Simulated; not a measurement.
Al III, configuration [Ne] 3s1. Calculated with a radial shooting solver on a logarithmic mesh with Libxc functionals: scalar-relativistic Kohn-Sham, exchange-only B88, spin-polarised, spherical densities, finite nucleus; open shells are filled with parallel spins first; Fermi nuclear charge, rms radius 3.061 fm.

Local quantities along the radius. ELF = 1/(1 + alpha^2) is the electron localisation function; alpha = (tau - tau_W)/tau_unif compares the Pauli kinetic energy density with that of the uniform gas (summed over spins). tau is taken from the large components.

```
   r/bohr * ELF (the largest magnitude, 1, reaches the edge; | marks zero)
 0.006289 |                                                      *
 0.008059 |                                                      *
  0.01024 |                                                      *
  0.01313 |                                                      *
  0.01669 |                                                      *
  0.02139 |                                                      *
  0.02719 |                                                      *
  0.03484 |                                                      *
  0.04429 |                                                      *
  0.05675 |                                                      *
  0.07215 |                                                      *
  0.09246 |                                                    *
   0.1175 |                                              *
   0.1506 |                          *
   0.1915 |           *
   0.2454 |            *
   0.3119 |                           *
   0.3997 |                                         *
   0.5081 |                                              *
   0.6512 |                                              *
   0.8278 |                                          *
    1.061 |                      *
    1.348 |      *
    1.728 |                  *
    2.197 |                                                   *
    2.815 |                                                      *
    3.579 |                                                      *
    4.586 |                                                      *
     5.83 |                                                      *
```

On this mesh the ELF has minima near r = 0.22, 1.3 bohr, which separate the shells, and maxima near 0.57 (0.87).

The run behind this took 0.19 s on one thread (processor not recorded).
